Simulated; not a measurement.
C₂H₇BTe, relaxed with RKS PBE-D4/def2-SVP in the Gaussian-basis code of the program from a rough embedded geometry. The force threshold is 0.03 eV/Å; the program also tests the step.

The species carries charge 0 and has multiplicity 1. Te: def2 effective core potential. The bonds changed during the relaxation, so this is another structure than the one it started from.

Start:

```xyz
11

B    -1.360    0.928    0.400
C    -0.700    0.568   -0.941
Te    1.403    0.700   -0.693
C     1.513   -1.040    0.395
H    -2.108    0.115    0.945
H    -1.283    2.003    0.915
H    -1.016    1.304   -1.740
H    -0.963   -0.428   -1.282
H     2.546   -1.289    0.739
H     1.069   -1.907   -0.135
H     0.897   -0.953    1.398
```

```csv
step,energy (eV),largest force (eV/Å),largest move (Å)
1,-10149.8351,3.496,0.000
2,-10150.1636,0.825,0.181
3,-10150.3127,0.673,0.173
4,-10150.4405,0.594,0.195
5,-10150.5660,0.474,0.195
6,-10150.6379,0.234,0.200
7,-10150.6599,0.109,0.192
8 (rejected),-10150.6570,0.212,0.167
9,-10150.6664,0.027,0.084
10,-10150.6676,0.138,0.098
11,-10150.6704,0.033,0.118
12,-10150.6706,0.070,0.030
13,-10150.6709,0.029,0.036
```

End:

```xyz
11

B    -1.188    1.064    0.435
C    -0.945    0.526   -1.007
Te    1.130    0.877   -0.268
C     1.420   -1.164    0.417
H    -1.321    0.287    1.365
H    -1.412    2.252    0.597
H    -1.084    1.170   -1.894
H    -1.007   -0.549   -1.259
H     2.330   -1.184    1.045
H     1.541   -1.836   -0.452
H     0.538   -1.442    1.021
```

Hardware: 4 threads of an Arm Neoverse V2 on a shared host. Wall time 15 s, peak host memory 0.15 GiB.
